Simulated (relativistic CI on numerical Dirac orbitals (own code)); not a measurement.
## Line list: Electric-dipole lines, Pa³³⁺

These numbers are calculated, not measured: Dirac-Coulomb-Breit CI, separate exchange-only KLI orbitals for each configuration, model QED (radiative potential, 1s self-energy scaled to tabulated hydrogen-like ionisation energies), unscaled Slater integrals (own radial code, finite nucleus).

Configuration list (outside the closed core [Ar] 3d10): 4s²4p⁶4d¹⁰4f¹², 4s²4p⁶4d¹⁰4f¹¹5s, 4s²4p⁶4d⁹4f¹³, 4s²4p⁶4d¹⁰4f¹⁰5s², 4s²4p⁶4d¹⁰4f¹¹5p, 4s²4p⁶4d⁸4f¹⁴, 4s²4p⁶4d¹⁰4f¹⁰5s5p, 4s²4p⁵4d¹⁰4f¹³, 4s²4p⁶4d¹⁰4f¹¹5d, 4s²4p⁶4d¹⁰4f¹⁰5p², 4s²4p⁶4d¹⁰4f¹⁰5s5d, 4s²4p⁶4d⁹4f¹²5s, 4s²4p⁶4d⁹4f¹¹5s², 4s²4p⁶4d¹⁰4f¹¹5f, 4s4p⁶4d¹⁰4f¹³, 4s²4p⁴4d¹⁰4f¹⁴, 4s²4p⁶4d¹⁰4f¹¹6s, 4s²4p⁶4d⁹4f¹²5p, 4s²4p⁶4d⁸4f¹³5s, 4s²4p⁶4d¹⁰4f¹¹5g, 4s²4p⁶4d¹⁰4f¹¹6p, 4s²4p⁶4d¹⁰4f¹¹6d, 4s²4p⁵4d⁹4f¹⁴, 4s²4p⁶4d⁸4f¹³5d, 4s²4p⁵4d¹⁰4f¹²5s, 4s²4p⁶4d¹⁰4f¹¹7s, 4p⁶4d¹⁰4f¹⁴, 4s4p⁶4d⁹4f¹⁴, 4s²4p⁴4d¹⁰4f¹³5s, 4s4p⁶4d¹⁰4f¹²5s, 4s4p⁵4d¹⁰4f¹⁴, 4s4p⁵4d¹⁰4f¹³5s, 4s4p⁶4d¹⁰4f¹²6s. Levels of other configurations are missing.

| λ vac (nm) | Lower | Upper | A (s⁻¹) | E lower (10³ cm⁻¹) | E upper (10³ cm⁻¹) |
| --- | --- | --- | --- | --- | --- |
| 3.2604 | 4s²4p⁶4d¹⁰4f¹² ³H5 [4] | 4s²4p⁶4d⁹4f¹³ ³G°4 [390] | 2.55e+12 | 82.4 | 3149.4 |
| 3.4221 | 4s²4p⁶4d¹⁰4f¹² ³H6 [1] | 4s²4p⁶4d⁹4f¹³ ³H°5 [338] | 8.88e+11 | 0.0 | 2922.2 |
| 3.4520 | 4s²4p⁶4d¹⁰4f¹² ³F4 [2] | 4s²4p⁶4d⁹4f¹³ ¹F°3 [336] | 7.76e+11 | 12.4 | 2909.2 |
| 3.5019 | 4s²4p⁶4d¹⁰4f¹² ³H6 [1] | 4s²4p⁶4d⁹4f¹³ ³G°5 [322] | 2.92e+12 | 0.0 | 2855.6 |
| 3.5085 | 4s²4p⁶4d¹⁰4f¹² ³F4 [2] | 4s²4p⁶4d⁹4f¹³ ³D°3 [323] | 1.84e+12 | 12.4 | 2862.6 |
| 3.5213 | 4s²4p⁶4d¹⁰4f¹² ³H5 [4] | 4s²4p⁶4d⁹4f¹³ ³H°5 [338] | 6.18e+11 | 82.4 | 2922.2 |
| 3.5403 | 4s²4p⁶4d¹⁰4f¹² ³F3 [6] | 4s²4p⁶4d⁹4f¹³ ³D°2 [340] | 1.54e+12 | 100.6 | 2925.2 |
| 3.5553 | 4s²4p⁶4d¹⁰4f¹² ³F4 [5] | 4s²4p⁶4d⁹4f¹³ ¹F°3 [336] | 1.19e+12 | 96.5 | 2909.2 |
| 3.5714 | 4s²4p⁶4d¹⁰4f¹² ³H5 [4] | 4s²4p⁶4d⁹4f¹³ ³G°4 [327] | 1.28e+12 | 82.4 | 2882.4 |
| 3.5896 | 4s²4p⁶4d¹⁰4f¹² ³F4 [5] | 4s²4p⁶4d⁹4f¹³ ³G°4 [327] | 6.63e+11 | 96.5 | 2882.4 |
| 3.6133 | 4s²4p⁶4d¹⁰4f¹² ¹I6 [9] | 4s²4p⁶4d⁹4f¹³ ³H°5 [338] | 6.86e+11 | 154.7 | 2922.2 |
| 3.6255 | 4s²4p⁶4d¹⁰4f¹² ¹D2 [3] | 4s²4p⁶4d⁹4f¹³ ¹D°2 [295] | 1.88e+12 | 54.7 | 2813.0 |
| 3.6430 | 4s²4p⁶4d¹⁰4f¹² ³F4 [2] | 4s²4p⁶4d⁹4f¹³ ³F°4 [269] | 1.40e+12 | 12.4 | 2757.4 |
| 3.6443 | 4s²4p⁶4d¹⁰4f¹² ³H6 [1] | 4s²4p⁶4d⁹4f¹³ ³H°6 [258] | 6.26e+11 | 0.0 | 2744.0 |
| 8.5164 | 4s²4p⁶4d¹⁰4f¹¹5s ³L°9 [52] | 4s²4p⁶4d¹⁰4f¹¹5p ³L9 [265] | 2.59e+11 | 1580.4 | 2754.6 |
| 8.5721 | 4s²4p⁶4d¹⁰4f¹¹5s ³H°6 [18] | 4s²4p⁶4d¹⁰4f¹¹5p ³H6 [190] | 1.67e+11 | 1444.6 | 2611.1 |
| 8.5766 | 4s²4p⁶4d¹⁰4f¹¹5s ³K°8 [35] | 4s²4p⁶4d¹⁰4f¹¹5p ³K8 [225] | 2.20e+11 | 1533.5 | 2699.4 |
| 8.6005 | 4s²4p⁶4d¹⁰4f¹¹5s ⁵I°8 [14] | 4s²4p⁶4d¹⁰4f¹¹5p ⁵I8 [179] | 2.34e+11 | 1395.8 | 2558.6 |
| 8.6222 | 4s²4p⁶4d¹⁰4f¹¹5s ³H°6 [18] | 4s²4p⁶4d¹⁰4f¹¹5p ³I7 [187] | 3.48e+11 | 1444.6 | 2604.4 |
| 8.6261 | 4s²4p⁶4d¹⁰4f¹¹5s ³P°2 [20] | 4s²4p⁶4d¹⁰4f¹¹5p ³D3 [191] | 3.42e+11 | 1455.7 | 2615.0 |
| 8.6303 | 4s²4p⁶4d¹⁰4f¹¹5s ⁵G°5 [38] | 4s²4p⁶4d¹⁰4f¹¹5p ⁵H6 [227] | 3.33e+11 | 1542.4 | 2701.1 |
| 8.6417 | 4s²4p⁶4d¹⁰4f¹¹5s ⁵I°7 [22] | 4s²4p⁶4d¹⁰4f¹¹5p ⁵I7 [196] | 2.27e+11 | 1480.8 | 2638.0 |
| 8.6499 | 4s²4p⁶4d¹⁰4f¹¹5s ³H°5 [19] | 4s²4p⁶4d¹⁰4f¹¹5p ³G4 [189] | 2.97e+11 | 1453.8 | 2609.9 |
| 8.6520 | 4s²4p⁶4d¹⁰4f¹¹5s ³G°4 [17] | 4s²4p⁶4d¹⁰4f¹¹5p ¹F3 [185] | 3.40e+11 | 1442.8 | 2598.6 |
| 8.6691 | 4s²4p⁶4d¹⁰4f¹¹5s ⁵G°6 [30] | 4s²4p⁶4d¹⁰4f¹¹5p ⁵H7 [208] | 3.49e+11 | 1520.1 | 2673.6 |
| 8.6722 | 4s²4p⁶4d¹⁰4f¹¹5s ³G°5 [16] | 4s²4p⁶4d¹⁰4f¹¹5p ³H6 [183] | 2.85e+11 | 1433.9 | 2587.0 |
| 8.6881 | 4s²4p⁶4d¹⁰4f¹¹5s ⁵F°5 [27] | 4s²4p⁶4d¹⁰4f¹¹5p ⁵G6 [203] | 2.97e+11 | 1512.7 | 2663.7 |
| 8.6886 | 4s²4p⁶4d¹⁰4f¹¹5s ³G°4 [17] | 4s²4p⁶4d¹⁰4f¹¹5p ³F4 [184] | 2.25e+11 | 1442.8 | 2593.7 |
| 8.6896 | 4s²4p⁶4d¹⁰4f¹¹5s ⁵I°8 [14] | 4s²4p⁶4d¹⁰4f¹¹5p ⁵K9 [178] | 3.75e+11 | 1395.8 | 2546.6 |
| 8.6929 | 4s²4p⁶4d¹⁰4f¹¹5s ⁵I°6 [23] | 4s²4p⁶4d¹⁰4f¹¹5p ³H5 [195] | 3.10e+11 | 1486.2 | 2636.6 |
| 8.6942 | 4s²4p⁶4d¹⁰4f¹¹5s ³G°5 [16] | 4s²4p⁶4d¹⁰4f¹¹5p ³G5 [182] | 1.85e+11 | 1433.9 | 2584.0 |
| 8.7028 | 4s²4p⁶4d¹⁰4f¹¹5s ³H°5 [19] | 4s²4p⁶4d¹⁰4f¹¹5p ³G5 [186] | 2.14e+11 | 1453.8 | 2602.9 |
| 8.7049 | 4s²4p⁶4d¹⁰4f¹¹5s ⁵I°6 [23] | 4s²4p⁶4d¹⁰4f¹¹5p ³I6 [194] | 2.39e+11 | 1486.2 | 2635.0 |
| 8.7049 | 4s²4p⁶4d¹⁰4f¹¹5s ⁵I°7 [22] | 4s²4p⁶4d¹⁰4f¹¹5p ⁵K8 [193] | 3.68e+11 | 1480.8 | 2629.6 |
| 8.7066 | 4s²4p⁶4d¹⁰4f¹¹5s ³D°3 [24] | 4s²4p⁶4d¹⁰4f¹¹5p ³F4 [197] | 3.13e+11 | 1492.0 | 2640.6 |
| 8.7121 | 4s²4p⁶4d¹⁰4f¹¹5s ³I°7 [68] | 4s²4p⁶4d¹⁰4f¹¹5p ³K8 [283] | 3.43e+11 | 1638.4 | 2786.3 |
| 8.7175 | 4s²4p⁶4d¹⁰4f¹¹5s ³I°7 [15] | 4s²4p⁶4d¹⁰4f¹¹5p ³I7 [181] | 2.42e+11 | 1412.7 | 2559.8 |
| 8.7182 | 4s²4p⁶4d¹⁰4f¹¹5s ³I°7 [15] | 4s²4p⁶4d¹⁰4f¹¹5p ³H6 [180] | 3.37e+11 | 1412.7 | 2559.7 |
| 8.7268 | 4s²4p⁶4d¹⁰4f¹¹5s ³I°7 [15] | 4s²4p⁶4d¹⁰4f¹¹5p ⁵I8 [179] | 1.38e+11 | 1412.7 | 2558.6 |
| 8.7321 | 4s²4p⁶4d¹⁰4f¹¹5s ³I°7 [45] | 4s²4p⁶4d¹⁰4f¹¹5p ³K8 [234] | 2.88e+11 | 1567.5 | 2712.7 |
| 8.7394 | 4s²4p⁶4d¹⁰4f¹¹5s ³K°8 [35] | 4s²4p⁶4d¹⁰4f¹¹5p ³L9 [212] | 3.68e+11 | 1533.5 | 2677.7 |
| 8.7913 | 4s²4p⁶4d¹⁰4f¹¹5s ³L°9 [52] | 4s²4p⁶4d¹⁰4f¹¹5p ³M10 [237] | 3.65e+11 | 1580.4 | 2717.9 |
| 8.7999 | 4s²4p⁶4d¹⁰4f¹¹5s ¹L°8 [76] | 4s²4p⁶4d¹⁰4f¹¹5p ³M9 [292] | 3.62e+11 | 1664.1 | 2800.5 |
| 18.144 | 4s²4p⁶4d¹⁰4f¹¹5s ⁵I°8 [14] | 4s²4p⁶4d¹⁰4f¹¹5p ⁵H7 [96] | 2.83e+10 | 1395.8 | 1947.0 |
| 18.349 | 4s²4p⁶4d¹⁰4f¹¹5s ³I°7 [15] | 4s²4p⁶4d¹⁰4f¹¹5p ³K8 [97] | 2.38e+10 | 1412.7 | 1957.7 |

Terms are leading LS components. Brackets give the number of a level in order of energy, since labels repeat. The list gives strong lines, with weight on those to low levels, without lines whose two gauges differ by over a factor of 2.5, among the lowest 400 of 9956 levels, so that lines to higher ones, which can be the strongest, are missing. Levels whose partners in the same complex of configurations lie outside the list can be far off, and so can their lines. Rates are taken at the computed energies, electric ones in the length gauge.

At this charge energies of transitions that change n are usually good to better than 1 %, and those within a shell (Δn = 0) to a few per cent. Terms inside the open d or f shell come out 10 to 20 % too wide with unscaled integrals.

(1) From the table, what is the radiative lifetime of 4s²4p⁶4d⁹4f¹³ ³H°5?

Answers

(1) The listed rates from this level add up to about 2.19e+12 s⁻¹, 97 % of its decay; with all channels τ = 4.44e-13 s.

LS names give the leading component of a level, which can be under half, so a name can repeat, a term be missing and a line seem to break the LS rules.

Run time: the calculation behind this needed 18 s on one thread (processor not recorded).
